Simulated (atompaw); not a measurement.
# As (Z = 33) PAW (atompaw): all-electron and pseudo phase curves

arsenic, PAW, made with atompaw 4.2.0.5 (PBE, scalar-relativistic). Core [Ar] 3d10, reference 4s2 4p3. Waves: 4s (bound): rc 2.45 bohr; 4s channel at -0.6 Ry: rc 1.45 bohr; 4p (bound): rc 2.45 bohr; 4p channel at 0.2 Ry: rc 2.45 bohr; 4d channel at 0.05 Ry: rc 2.05 bohr; 4d channel at 0.5 Ry: rc 2.05 bohr. Local part: bessel scheme, radius 2.05 bohr. Core correction: smooth core density matched at 1.50 bohr. Augmentation charge: sinc compensation charge, radius 2.20 bohr; PAW radius 2.45 bohr; waves and projectors: custom rrkj vanderbiltortho.

The phase is arctan(r·u′/u) with u = r·R(r), unwrapped; energies in Ry, scanned from -3 to 5 Ry. A pole is an energy at which the radial function vanishes at the test radius. The pseudo phase is shifted by a multiple of π to meet the all-electron one at the reference energy, and phase errors are pseudo minus all-electron; the curves can meet again beyond the range given. Levels narrower than the energy grid can be missing from the lists of poles.

```csv
channel,radius (bohr),reference energy (Ry),"poles, all-electron","poles, pseudo",unbroken range about the reference energy with phases within 0.05 rad,phase error 1 Ry above the reference energy (rad)
s,2.47,-1.07,-0.14,-0.13,below 1.7,+0.003
p,2.47,-0.38,1.09,1.09,below 3.7,-0.000
d,2.47,0.05,"-2.96, 3.24","1.14, 3.65",-2.9 to 1.0,-0.046
```

Phases in the s channel:

```json
{"E (Ry)": "-3.00", "all-electron": "1.247", "pseudo": "1.242"}
{"E (Ry)": "-2.52", "all-electron": "1.173", "pseudo": "1.166"}
{"E (Ry)": "-2.04", "all-electron": "1.010", "pseudo": "1.004"}
{"E (Ry)": "-1.56", "all-electron": "0.435", "pseudo": "0.429"}
{"E (Ry)": "-1.08", "all-electron": "-0.988", "pseudo": "-0.988"}
{"E (Ry)": "-0.60", "all-electron": "-1.429", "pseudo": "-1.429"}
{"E (Ry)": "-0.12", "all-electron": "-1.576", "pseudo": "-1.573"}
{"E (Ry)": "0.36", "all-electron": "-1.659", "pseudo": "-1.652"}
{"E (Ry)": "0.84", "all-electron": "-1.724", "pseudo": "-1.709"}
{"E (Ry)": "1.32", "all-electron": "-1.789", "pseudo": "-1.760"}
{"E (Ry)": "1.80", "all-electron": "-1.871", "pseudo": "-1.814"}
{"E (Ry)": "2.28", "all-electron": "-1.998", "pseudo": "-1.878"}
{"E (Ry)": "2.76", "all-electron": "-2.242", "pseudo": "-1.963"}
{"E (Ry)": "3.24", "all-electron": "-2.832", "pseudo": "-2.088"}
{"E (Ry)": "3.72", "all-electron": "-3.738", "pseudo": "-2.298"}
{"E (Ry)": "4.20", "all-electron": "-4.205", "pseudo": "-2.678"}
{"E (Ry)": "4.68", "all-electron": "-4.402", "pseudo": "-3.276"}
```

Timing: the atompaw run behind this needed 5.4 s of wall time on one thread (processor not recorded).
